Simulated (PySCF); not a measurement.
Species: `C[C@H]1C[C@@H]([SiH3])C1`. The columns A, B, C and D hold Mulliken, IAO, Hirshfeld and ESP-fitted charges (e) of one PBE0/pcSseg-1 density (PySCF), in a shuffled order. Coordinates in Å (PBE0-D3(BJ)/def2-SVP); the density's dipole moment is (0.98, 0.16, -0.50) D.

```csv
atom,x,y,z,A,B,C,D
C1,2.297,-0.831,0.009,-0.117,-0.414,-0.195,-0.600
C2,1.178,0.063,-0.475,-0.019,-0.092,-0.370,+0.391
C3,-0.150,-0.570,-0.940,-0.069,-0.252,-0.105,-0.352
C4,-0.906,0.612,-0.283,-0.113,-0.387,-0.561,+0.003
Si5,-2.530,0.283,0.609,+0.299,+0.576,+0.523,+0.258
C6,0.373,0.893,0.546,-0.069,-0.252,-0.104,-0.342
H7,3.133,-0.242,0.417,+0.040,+0.138,+0.117,+0.142
H8,2.695,-1.454,-0.808,+0.040,+0.138,+0.117,+0.143
H9,1.944,-1.508,0.805,+0.037,+0.131,+0.104,+0.148
H10,1.550,0.735,-1.268,+0.036,+0.126,+0.117,-0.004
H11,-0.338,-1.522,-0.414,+0.035,+0.122,+0.111,+0.118
H12,-0.298,-0.738,-2.018,+0.036,+0.130,+0.130,+0.089
H13,-1.057,1.417,-1.022,+0.038,+0.139,+0.146,+0.066
H14,-3.013,1.504,1.329,-0.082,-0.117,-0.088,-0.089
H15,-2.332,-0.810,1.614,-0.082,-0.122,-0.093,-0.082
H16,-3.595,-0.149,-0.352,-0.082,-0.117,-0.088,-0.089
H17,0.346,0.392,1.529,+0.035,+0.122,+0.111,+0.115
H18,0.660,1.944,0.703,+0.036,+0.130,+0.129,+0.086
```

Which column most likely holds the ESP-fitted charges?

D. Σ q r misses the density's dipole by 0.03 D (D), 0.58 D (A), 1.16 D (B), 1.74 D (C). Charges fitted to the outside potential are the only set here that is tied to the molecule's multipoles.

And the Hirshfeld charges?

A. The mean sizes are 0.070 e (A), 0.173 e (D), 0.178 e (C), 0.195 e (B), and Hirshfeld charges are commonly the smallest of these schemes.

As computed, A = Hirshfeld, B = IAO, C = Mulliken, D = ESP-fitted. Hydrogens on carbon: Hirshfeld +0.04 to +0.04, IAO +0.12 to +0.14, Mulliken +0.10 to +0.15, ESP-fitted 0.00 to +0.15 e.

The Mulliken scheme counts on each atom the diagonal of the density matrix times the overlap matrix over that atom's basis functions. The IAO scheme projects the occupied orbitals on a minimal set of polarised atomic orbitals and counts the electrons in each atom's part of it.

Isolated species at its PBE0-D3(BJ)/def2-SVP geometry (one conformer only).

The PBE0/pcSseg-1 NMR shielding run behind this (18 atoms in its input) needed 22 s (wall time) on one thread of Arm Neoverse V1, with a peak memory of 0.81 GiB. The host was shared with other jobs.
